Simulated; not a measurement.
Starting geometry of a relaxation: H4S2Si2 (intended: SMILES [SiH2]1[SiH2]SS1), all coordinates scaled by 0.85; pre-relaxed with PBE/def2-TZVP. The geometry shown is the pre-relaxed one.

```xyz
8

Si     1.1958    -0.0996    -0.0128
Si    -1.1153    -0.4372     0.0713
S     -1.3415     1.7145    -0.1651
S      0.7805     2.0245    -0.2425
H      1.9379    -0.6663    -1.1831
H      1.9861    -0.3967     1.2236
H     -1.7459    -1.2044    -1.0491
H     -1.6977    -0.9349     1.3576
```
Charge 0, spin multiplicity 1.

Problem. Describe the outcome of relaxing it with frozen-core MP2/def2-TZVP, restricted as run.

Solution. After 4 energy evaluations the energy has fallen by 0.39 kcal/mol and the intended bonds are there. The end point (C2v): first-order saddle, 79i cm⁻¹. The lowest imaginary mode moves mainly H6, H5, H8, H7, S3. The symmetry of the start probably held the run here.
Pushed off the saddle, the structure relaxes by a further 1.81 kcal/mol and now the bonds are those of the previous point (now against before: another conformation, Si–S–S–Si torsions 33° against 0°). The end point (C2): minimum.

Final geometry:
Distances (Å): Si1–Si2 2.320, Si1–S4 2.170, Si1–H5 1.479, Si1–H6 1.479, Si2–S3 2.170, Si2–H7 1.479, Si2–H8 1.479, S3–S4 2.123; angles (°): Si2–Si1–S4 83.1, Si2–Si1–H5 113.2, Si2–Si1–H6 124.2, S4–Si1–H5 111.9, S4–Si1–H6 111.5, H5–Si1–H6 110.0, Si1–Si2–S3 83.1, Si1–Si2–H7 124.2, Si1–Si2–H8 113.2, S3–Si2–H7 111.5, S3–Si2–H8 111.9, H7–Si2–H8 110.0, Si2–S3–S4 87.9, Si1–S4–S3 87.9.

Bonds are judged by distance (1.2 times the sum of covalent radii, 1.32 for bridging hydrogen, 1.5 where pieces are held stiffly; atoms across a flat four-ring of two O, N, S or halogen bridges, and doubly bridged s-block atoms, are not joined).
